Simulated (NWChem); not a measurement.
```
                  SMILES          formula  geometry optimised at
-  ---------------------  ---------------  ---------------------
A  [OH][Ti]([F])([F])[F]           TiHOF3          PBE0/def2-SVP
B     [OH][Al]([Cl])[OH]         AlH2O2Cl          PBE0/def2-SVP
C                O[Si]Br  SiHOBr, singlet    PBE-D3(BJ)/def2-SVP
D        [SiH2](F)[SiH3]           Si2H5F    PBE-D3(BJ)/def2-SVP
```

Problem. Rank by dipole moment, lowest first, as NWChem gives it at Hartree-Fock/6-31G*. Flexible species stand in one conformer each, which need not be the lowest.

Solution. D (1.61 D), B (2.30 D), A (2.64 D), C (3.51 D)
